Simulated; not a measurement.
Reactions of CH6AlB (`[BH2][AlH][CH3]`).

Program: an electronic-structure code. Geometries: PBE0-D4/def2-TZVP. ΔE: electronic, gas phase. CCSD(T)/CBS adds triple-zeta CCSD(T) − MP2 to the extrapolated MP2 energy (def2 sets, frozen cores). This one scheme is used for every species. Functionals use def2-TZVPP. B3LYP here is the variant with VWN-RPA as its local correlation; programs differ in this. def2 core potentials past Kr. For Br, Ge, Te outer-core shells are correlated without core-valence functions, which leaves a few kJ/mol of doubt a bond. Scalar relativity is left out up to krypton. One conformer a species, not always the lowest.

```
                                                                 reaction  r2SCAN-D4 (eV)  CCSD/CBS(def2) (eV)  B3LYP-D4 (eV)  ωB97X-V (eV)
          `[BH2][AlH][CH3]` + `ClC1=CCO1` → `BC1=CCO1` + `[CH3][AlH][Cl]`           -3.05                -3.07          -3.06         -2.97
         `[BH2][AlH][CH3]` + `CC(O)(O)F` → `[BH2][AlH][OH]` + `CC(C)(O)F`           -1.38                -1.52          -1.45         -1.41
           `[BH2][AlH][CH3]` + `C[NH][GeH3]` → `[CH3][AlH][GeH3]` + `BNC`           -2.40                -2.27          -2.37         -2.26
                    `[BH2][AlH][CH3]` + `CSCN` → `[BH2][AlH][S]C` + `CCN`           -1.09                -1.15          -1.09         -1.10
                       `[BH2][AlH][CH3]` + H₂Te → `[CH3][AlH][TeH]` + BH₃           -1.60                -1.63          -1.58         -1.56
      `[BH2][AlH][CH3]` + `B[SiH2]CBr` → `B[SiH2][CH2][AlH][CH3]` + `BBr`           -2.10                -1.99          -1.99         -1.97
       `[BH2][AlH][CH3]` + `C=CN[SiH3]` → `BN([SiH3])C=C` + `[CH3][AlH2]`           -1.69                -1.70          -1.73         -1.69
`[BH2][AlH][CH3]` + `[SiH3]N[SiH3]` → `[CH3][AlH][N]([SiH3])[SiH3]` + BH₃           -1.42                -1.42          -1.44         -1.40
                       `[BH2][AlH][CH3]` + CH₃OH → `[BH2][AlH][O]C` + CH₄           -1.50                -1.49          -1.54         -1.49
    `[BH2][AlH][CH3]` + `N[Si]1(F)CO1` → `[CH3][AlH][BH]N` + `F[SiH]1CO1`           -0.71                -0.62          -0.71         -0.68
```

Question: Give the CCSD(T)/CBS values in the same order. (Best estimate.)

Answer: the program gave: -3.06, -1.51, -2.30, -1.13, -1.65, -2.04, -1.74, -1.45, -1.49, -0.67 eV.

Largest T1 diagnostic: 0.014, for `BC1=CCO1`.

Wall-clock times of runs on species here (3 to 15 atoms): PBE0-D4/def2-TZVPP single point (30 runs), 0.25 to 19 s each on 2 to 4 threads, plus one NVIDIA H100 GPU for 2 of the runs; B3LYP-D4/def2-TZVPP single point (30 runs), 0.35 to 27 s each on 2 to 4 threads, plus one NVIDIA H100 GPU for 2 of the runs; PBE0-D4/def2-TZVP relaxation (30 runs), 0.85 s to 2.3 min each on 2 to 4 threads, plus one NVIDIA H100 GPU for 3 of the runs; PBE0-D4/def2-TZVP vibrational analysis (26 runs), 1.5 s to 7.9 min each on 2 to 4 threads, plus one NVIDIA H100 GPU for 2 of the runs. They ran on various AMD EPYC, Arm Neoverse and Intel Xeon processors (where recorded). Some hosts and some GPUs were shared, so the times are rough. The program was a development build.
